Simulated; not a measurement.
The numbers below are computed, except where a source is named.
Correlation energies from several functionals, in hartree. Species: Lr+ [Rn] 5f14 7s2; Lr+ [Rn] 5f14 7s2; In+ [Kr] 4d10 5s2; Pb4+ [Xe] 4f14 5d10. Level of theory: non-relativistic Kohn-Sham, PBE, spin-polarised, spherical densities, point nucleus (a radial shooting solver on a logarithmic mesh with Libxc functionals). Every spin shell is full or empty, so the densities are truly spherical. Functionals are evaluated on that one density, not self-consistently.

functional	Lr+	Lr+	In+	Pb4+
PW92	-11.049	-11.049	-4.6153	-8.3682
PZ	-11.064	-11.064	-4.6136	-8.3754
Wigner	-5.5406	-5.5406	-2.5715	-4.2572
Chachiyo	-10.939	-10.939	-4.5543	-8.2801
PBE	-6.6561	-6.6561	-2.5683	-4.9276
PBEsol	-7.4078	-7.4078	-2.9075	-5.5060
LYP	-5.6814	-5.6814	-2.4524	-4.3245
P86	-7.4517	-7.4517	-2.9117	-5.5260
PW91	-7.1183	-7.1183	-2.7755	-5.2879
AM05	-10.468	-10.468	-4.2978	-7.8958
OP (B88)	-5.5963	-5.5963	-2.3799	-4.2623
revTPSS	-6.7017	-6.7017	-2.6024	-4.9620
r2SCAN	-6.7351	-6.7351	-2.5847	-4.9430
B95	-8.3367	-8.3367	-3.1308	-6.1382

Time and hardware: 4 timed runs behind this took 0.32 to 0.51 s of wall time each, on one thread of Arm Neoverse N1. The hosts were shared, so the times are rough.
